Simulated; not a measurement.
`C=[CH][Ga]([F])[F]` + HCl → `[F][Ga]([F])[Cl]` + `C=C` at 700 K and 1 bar (ligand exchange at a Ga–C bond).

Gas-phase electronic energies from the program, PBE0-D4/def2-TZVP geometries. CCSD(T)/CBS is the MP2 limit (def2-TZVPP, def2-QZVPP) plus CCSD(T) − MP2 in def2-TZVPP, frozen cores. This one scheme is used for every species. For Ga outer-core shells are correlated without core-valence functions, which leaves a few kJ/mol of doubt a bond. Scalar relativity is left out up to krypton. Each species was taken in one conformer, which may not be the lowest.

| species | CCSD(T)/CBS energy (Eh) | H − E (kJ/mol) | S (J/(mol·K)) |
| --- | --- | --- | --- |
| `C=[CH][Ga]([F])[F]` | -2201.50275 | 188.8 | 444.7 |
| HCl | -460.38127 | 38.4 | 211.8 |
| `[F][Ga]([F])[Cl]` | -2583.43598 | 60.9 | 377.0 |
| `C=C` | -78.48111 | 168.9 | 268.4 |

H − E and S are ideal-gas, rigid-rotor, harmonic terms from PBE0-D4/def2-TZVP, for one conformer and one mirror image of each species. 1 Eh = 2625.50 kJ/mol, R = 8.31446 J/(mol·K).

Question: By hand: ΔE, ΔH, ΔS and ΔG.

Answer: ΔE = (-2583.43598) + (-78.48111) − (-2201.50275) − (-460.38127) = -0.03307 Eh = -86.8 kJ/mol. Δ(H − E) = 60.9 + 168.9 − 188.8 − 38.4 = 2.6, so ΔH = -84.2 kJ/mol. ΔS = 377.0 + 268.4 − 444.7 − 211.8 = -11.1 J/(mol·K). ΔG = -84.2 − 700 × (-11.1)/1000 = -76.4 kJ/mol.

Question: By hand: the equilibrium constant, and the temperature at which ΔG would vanish if ΔH and ΔS stayed fixed.

Answer: log₁₀ K = −ΔG/(RT ln 10) = 5.7. ΔG = 0 at ΔH/ΔS = 7586 K, far beyond where these terms or the molecules hold.

The number of gas molecules stays the same, so ΔS is small and ΔH decides. A doubt of 5 kJ/mol in ΔE shifts log₁₀ K by 0.4 here. Other conformers and mirror images would add mixing entropy, several J/(mol·K) or more a flexible species. These are equilibria of isolated gas molecules and say nothing of rates. Largest T1 diagnostic: 0.014 (customary marks: 0.02 for closed shells, 0.045 for open ones).

Wall-clock times of runs on species here (2 to 8 atoms): PBE0-D4/def2-TZVPP single point (4 runs), 0.2 to 1.7 s each on 2 to 4 threads; CCSD(T)/def2-QZVPP single point (3 runs), 0.95 to 7 s each on 2 threads, plus one NVIDIA H100 GPU for 2 of the runs; PBE0-D4/def2-TZVP relaxation (4 runs), 0.65 to 14 s each on 2 to 4 threads; PBE0-D4/def2-TZVP vibrational analysis (4 runs), 1.5 to 58 s each on 2 to 4 threads. They ran on AMD EPYC 7R13 or Intel Xeon 6975P-C (where recorded). Some hosts and some GPUs were shared with other jobs. The program was a development build.
